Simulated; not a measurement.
Consider the ligand exchange at the In–C bond: `[CH3][In]([NH2])[CH]=O` + H₂Te → `[CH3][In]([NH2])[TeH]` + `C=O`.

Program: an electronic-structure code. Geometries: PBE0-D4/def2-TZVP. ΔE: electronic, gas phase. CCSD(T)/CBS is the MP2 limit (def2-TZVPP, def2-QZVPP) plus CCSD(T) − MP2 in def2-TZVPP, frozen cores. This one scheme is used for every species. DFT in def2-TZVPP. def2 core potentials past Kr. For In, Te outer-core shells are correlated without core-valence functions, which leaves a few kJ/mol of doubt a bond. Each species was taken in one conformer, which may not be the lowest.

| level | ΔE (kcal/mol) |
| --- | --- |
| revPBE-D4 | -34.1 |
| PBE-QIDH | -39.6 |
| PBE0 | -37.1 |
| CCSD/CBS(def2) | -39.6 |

**Question.** What does CCSD(T)/CBS give? (An estimate is asked.)

**Answer.** The program gave: -39.3 kcal/mol. The listed levels differ from it by 5.2, -0.3, 2.2, -0.3 kcal/mol.

Largest T1 diagnostic among the species: 0.016.

Leaving LDA and LC-ωPBE aside and taking each functional with its dispersion term where it has one, the values, not all of them listed here, spread over 6.1 kcal/mol, from PBE-QIDH to BLYP-D4. At CCSD(T), def2-SVP lies +1.1 kcal/mol from the extrapolated value and def2-TZVPP +2.4 kcal/mol.

CCSD(T)/CBS has its own doubt, a few kJ/mol and more with outer-core shells, so smaller differences from it don't rank the levels.

Wall times of runs on species here (3 to 11 atoms): revPBE-D4/def2-TZVPP single point (4 runs), 0.3 to 5.5 s each on 2 to 4 threads; PBE0-D4/def2-TZVP vibrational analysis (4 runs), 1.5 s to 3.1 min each on 2 to 4 threads, plus one NVIDIA H100 GPU for one of the runs. They ran on AMD EPYC 7R13 or Arm Neoverse V1 (where recorded). Some hosts and some GPUs were shared, and the program was a development build.
